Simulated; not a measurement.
Ca2+, 18 electrons, occupied as [Ar].

Method: Dirac Kohn-Sham, B86b exchange with PBE correlation, spin-unpolarised, spherical densities, point nucleus; computed with a radial shooting solver on a logarithmic mesh with Libxc functionals.

Energy parts (hartree):
part                       energy
total                  -679.87335
kinetic                 685.24437
electron-nucleus      -1605.19923
Hartree                 275.97521
exchange-correlation    -35.89370

Orbitals (lengths in bohr, moments of r in powers of bohr):
orbital  occ.  eigenvalue (hartree)      <r^4>  <1/r>
1s1/2       2             -145.7342  0.0001625  19.74
2s1/2       2             -15.79853    0.04382  4.056
2p1/2       2             -12.96190    0.03618  3.980
2p3/2       4             -12.82630    0.03715  3.938
3s1/2       2              -2.28846      3.776  1.215
3p1/2       2              -1.59317      5.903  1.091
3p3/2       4              -1.57884      6.042  1.083

The highest occupied level is 3p3/2 at -42.962 eV. Summed over all electrons, <r^2> = 15.33 bohr^2, which gives a Langevin (diamagnetic) susceptibility term of -12.1 x 10^-6 cm^3/mol. For comparison, the ionisation energy in NIST's Atomic Spectra Database is 50.913 eV (measured). In exact Kohn-Sham theory the highest level is minus the ionisation energy, but local and semilocal functionals leave it too shallow, through self-interaction and a potential that decays too fast; potentials with the right tail come closer.

Cost: the run behind this took 0.09 s of wall time on one thread (processor not recorded).
